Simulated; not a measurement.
Reactions of CH$_{5}$Cl$_{2}$NSi (`C[Si](N)(Cl)Cl`).

Gas-phase electronic energies from the program, PBE0-D4/def2-TZVP geometries. CCSD(T)/CBS is the MP2 limit (def2-TZVPP, def2-QZVPP) plus CCSD(T) − MP2 in def2-TZVPP, frozen cores. This one scheme is used for every species, atoms too. DFT in def2-TZVPP. Open shells (•) are unrestricted, without spin–orbit coupling. Spin–orbit coupling would lower the free atoms: a little for C, Cl, Si. Elements past krypton have def2 core potentials. Bonds to Ge, I are less sure, by a few kJ/mol each and by 10 to 20 or more in all where they break to atoms, as the def2 sets lack core-valence functions. Scalar relativity is left out up to krypton. One conformer a species, not always the lowest.

| reaction | B2PLYP (kJ/mol) | ωB97X-V (kJ/mol) |
| --- | --- | --- |
| `C[Si](N)(Cl)Cl` → `Cl[Si]Cl` + CH₃NH₂ | 296 | 319 |
| `C[Si](N)(Cl)Cl` + H₂S → `C[Si](S)(Cl)Cl` + NH₃ | 9 | 8 |
| `C[Si](N)(Cl)Cl` + `c1ccccc1` → `C[Si](Cl)(Cl)c1ccccc1` + NH₃ | 64 | 60 |
| `C[Si](N)(Cl)Cl` → `CCl` + `N[Si]Cl` | 293 | 315 |
| `C[Si](N)(Cl)Cl` + `CC(C)[O][AlH2]` → `CC(C)(C)[O][AlH2]` + `N[SiH](Cl)Cl` | 43 | 40 |
| `C[Si](N)(Cl)Cl` + HI → `C[Si](Cl)(Cl)I` + NH₃ | -12 | -13 |
| `C[Si](N)(Cl)Cl` + `[OH][GeH2][SH]` → `C[O][GeH2][SH]` + `N[SiH](Cl)Cl` | 105 | 105 |
| `C[Si](N)(Cl)Cl` + `N[SiH2]F` → `N[SiH](F)[Si](N)(Cl)Cl` + CH₄ | 16 | 12 |
| `C[Si](N)(Cl)Cl` + CH₃OH → `CO[Si](C)(N)Cl` + HCl | -11 | -10 |
| `C[Si](N)(Cl)Cl` → C• + 2 Cl• + 5 H• + N• + Si• | 3560 | 3631 |

Task: Give the CCSD(T)/CBS values in the same order. (An estimate is asked.)

Result: The calculation gave: 312, 5, 56, 309, 39, -21, 110, 15, -11, 3618 kJ/mol.

Largest T1 diagnostic: 0.013, for `N[Si]Cl`.

Wall times of runs on species here (2 to 18 atoms): PBE0-D4/def2-TZVPP single point (23 runs), 0.2 to 11 s each on 2 to 6 threads, plus one NVIDIA H100 GPU for 4 of the runs; PBE0-D4/def2-TZVP vibrational analysis (17 runs), 1.5 s to 4.1 min each on 2 to 4 threads. They ran on various AMD EPYC, Arm Neoverse and Intel Xeon processors (where recorded). Some hosts and some GPUs were shared, and the program was a development build.
